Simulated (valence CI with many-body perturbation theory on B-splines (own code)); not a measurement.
**Energy levels of Lr LXIII**

Level of theory: valence CI with perturbative core correlation (CI+MBPT): five valence electrons over a frozen Dirac-Fock core [Kr], radial functions for each j: 7 s, 7 p, 8 d, 6 f, 4 g, 1 h, with the one-electron correlation potential Σ1, the two-electron term Σ2, the three-electron term Σ3, Breit, model QED; selected CI, second order for the rest (own B-spline code, finite nucleus).

No measured spectrum was set against this ion. As an estimate, large intervals hold to a few tenths of a per cent, small ones and those within an open d or f shell to about a per cent. The list stops below the first excitations out of the core. Only levels of the ground parity were solved; by the run's estimate the other parity begins above the list, which can be wrong where configurations are misplaced.

Levels 1 to 24 of 24, with energies above the lowest level, (4d3/2^4 4d5/2) J=5/2. "Leading %" is the weight of the configuration and term that name the level; weights of strongly mixed levels are sums over their largest components and can fall short. In the jj column 3d3/2^4 stands for four electrons in 3d with j = 3/2. Lifetimes count E1, E2, E3, M1 and M2 decay at the calculated energies, and are blank where another channel may lead or the interval is too uncertain; long ones can be off by a factor of two.

```csv
No.,Configuration,Term,J,E (cm⁻¹),Leading %,Lifetime,Second component,Leading jj
1,4d⁵,²D,5/2,0,28,,22 % 4d⁵ ⁴P,4d3/2^4 4d5/2 (99 %)
2,4d⁵,⁶S,5/2,759570,29,79.8 ns,25 % 4d⁵ ⁴P,4d3/2^3 4d5/2^2 (99 %)
3,4d⁵,⁴G,7/2,815390,29,184 ns,26 % 4d⁵ ²F,4d3/2^3 4d5/2^2 (100 %)
4,4d⁵,⁴D,3/2,825050,37,90.7 ns,25 % 4d⁵ ⁴P,4d3/2^3 4d5/2^2 (100 %)
5,4d⁵,²H,11/2,826430,48,,27 % 4d⁵ ⁴G,4d3/2^3 4d5/2^2 (100 %)
6,4d⁵,²G,9/2,852820,38,112 μs,23 % 4d⁵ ⁴F,4d3/2^3 4d5/2^2 (99 %)
7,4d⁵,²D,5/2,872940,42,6.94 μs,22 % 4d⁵ ²F,4d3/2^3 4d5/2^2 (99 %)
8,4d⁵,²F,7/2,892050,40,4.52 μs,38 % 4d⁵ ²G,4d3/2^3 4d5/2^2 (99 %)
9,4d⁵,²S,1/2,897980,37,31.6 μs,31 % 4d⁵ ⁴P,4d3/2^3 4d5/2^2 (98 %)
10,4d⁵,²D,3/2,988720,67,1.60 μs,15 % 4d⁵ ⁴F,4d3/2^3 4d5/2^2 (98 %)
11,4d⁵,⁶S,5/2,1567600,40,44.1 ns,25 % 4d⁵ ⁴G,4d3/2^2 4d5/2^3 (98 %)
12,4d⁵,⁴D,7/2,1614700,52,74.5 ns,43 % 4d⁵ ⁴G,4d3/2^2 4d5/2^3 (100 %)
13,4d⁵,⁴G,11/2,1620500,51,111 ns,48 % 4d⁵ ²I,4d3/2^2 4d5/2^3 (100 %)
14,4d⁵,⁴G,9/2,1628300,66,111 ns,34 % 4d⁵ ²G,4d3/2^2 4d5/2^3 (99 %)
15,4d⁵,²I,13/2,1649700,100,574 ns,,4d3/2^2 4d5/2^3 (100 %)
16,4d⁵,⁴D,1/2,1650500,79,59.3 ns,19 % 4d⁵ ²S,4d3/2^2 4d5/2^3 (99 %)
17,4d⁵,⁴P,3/2,1660100,54,48.2 ns,36 % 4d⁵ ⁴F,4d3/2^2 4d5/2^3 (99 %)
18,4d⁵,²F,5/2,1663600,42,82.4 ns,34 % 4d⁵ ⁴D,4d3/2^2 4d5/2^3 (99 %)
19,4d⁵,²H,9/2,1693600,52,77.9 ns,47 % 4d⁵ ⁴F,4d3/2^2 4d5/2^3 (100 %)
20,4d⁵,²G,7/2,1704200,61,235 ns,36 % 4d⁵ ²F,4d3/2^2 4d5/2^3 (100 %)
21,4d⁵,²D,3/2,1711500,81,182 ns,19 % 4d⁵ ⁴D,4d3/2^2 4d5/2^3 (98 %)
22,4d⁵,⁴F,5/2,1712100,66,69.1 ns,26 % 4d⁵ ²D,4d3/2^2 4d5/2^3 (99 %)
23,4d⁵,⁴P,1/2,1744300,51,103 ns,45 % 4d⁵ ²P,4d3/2^2 4d5/2^3 (97 %)
24,4d⁵,²G,7/2,1748300,49,149 ns,30 % 4d⁵ ²F,4d3/2^2 4d5/2^3 (99 %)
```

The ionisation energy to 4d⁴ ³P0 of the next ion comes out as 4167.2 eV (NIST: 4165 ± 15 eV (theoretical)). All 24 levels together are meant to be complete up to 1790100 cm⁻¹.

Cost: the run behind this needed 3.5 min (wall time) on one thread of Arm Neoverse V1. The host was shared with other jobs.
